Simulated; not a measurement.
Results of a calculation; reference values are marked as such.
Hs2+, configuration [Rn] 5f14 6d5 7s1.

Level of theory: Dirac Kohn-Sham, Wu-Cohen GGA, spin-unpolarised, spherical densities, point nucleus; open shells fill j = l - 1/2 first (a radial shooting solver on a logarithmic mesh with Libxc functionals).

Energy parts (eV):
total: -1169039.17
kinetic: 1632783.29
electron-nucleus: -3203728.96
Hartree: 419636.09
exchange-correlation: -17729.59

Orbitals (lengths in bohr, moments of r in powers of bohr; <r^-3> diverges for s and p1/2; r(90%) holds 90 % of the orbital's charge):
orbital  occ.  eigenvalue (eV)  r(90%)       <r^4>  <r^-3>  small-component weight
1s1/2       2        -174501.4  0.0198   7.718e-08       -                1.90e-01
2s1/2       2        -34846.81  0.0692   9.523e-06       -                4.63e-02
2p1/2       2        -33721.86  0.0589   5.138e-06       -                4.65e-02
2p3/2       4        -24854.49  0.0759  0.00001386   64340                3.59e-02
3s1/2       2        -9241.623   0.169   0.0003423       -                1.62e-02
3p1/2       2        -8740.895   0.161   0.0002817       -                1.61e-02
3p3/2       4        -6613.778   0.193   0.0005764   17170                1.30e-02
3d3/2       4        -5894.070   0.171   0.0003497    3103                1.29e-02
3d5/2       6        -5515.954   0.179   0.0004210    2132                1.22e-02
4s1/2       2        -2591.168   0.350    0.006502       -                6.23e-03
4p1/2       2        -2357.692   0.349    0.006380       -                6.11e-03
4p3/2       4        -1760.736   0.407     0.01187    4942                4.91e-03
4d3/2       4        -1414.816   0.405     0.01142   867.3                4.68e-03
4d5/2       6        -1315.262   0.421     0.01330   575.4                4.43e-03
4f5/2       6        -860.1876   0.405     0.01130   154.4                4.08e-03
4f7/2       8        -831.3682   0.412     0.01213   140.9                3.97e-03
5s1/2       2        -656.0105   0.685     0.09783       -                2.30e-03
5p1/2       2        -555.8283   0.706      0.1096       -                2.18e-03
5p3/2       4        -390.2246   0.826      0.2051    1362                1.70e-03
5d3/2       4        -249.3175   0.899      0.2855   212.2                1.46e-03
5d5/2       6        -225.5523   0.938      0.3379   137.6                1.36e-03
5f5/2       6         -63.1703    1.21      0.9696   25.04                9.11e-04
5f7/2       8         -58.6828    1.25       1.087   22.30                8.72e-04
6s1/2       2        -123.2113    1.45       1.943       -                6.29e-04
6p1/2       2         -89.9094    1.59       2.788       -                5.32e-04
6p3/2       4         -59.2090    1.95       6.325   233.7                3.56e-04
6d3/2       4         -23.9532    2.75       24.74   20.71                1.87e-04
6d5/2       1         -21.7266    2.93       31.82   12.57                1.64e-04
7s1/2       1         -23.7042    3.56       69.69       -                1.06e-04
7p1/2       0         -16.6783    4.24       138.6       -                7.52e-05
7p3/2       0         -13.0076    5.11       292.4   29.10                5.31e-05

The highest occupied level is 6d5/2 at -21.727 eV. For comparison, the ionisation energy in NIST's Atomic Spectra Database is 29.3 eV (semi-empirical). In exact Kohn-Sham theory the highest level is minus the ionisation energy, but local and semilocal functionals leave it too shallow, through self-interaction and a potential that decays too fast; potentials with the right tail come closer.

Beside tabulated values, note that spin-unpolarised runs miss the spin-polarisation part of the exchange energy of open shells.

The calculation behind this needed 0.23 s (wall time) on one thread (processor not recorded).
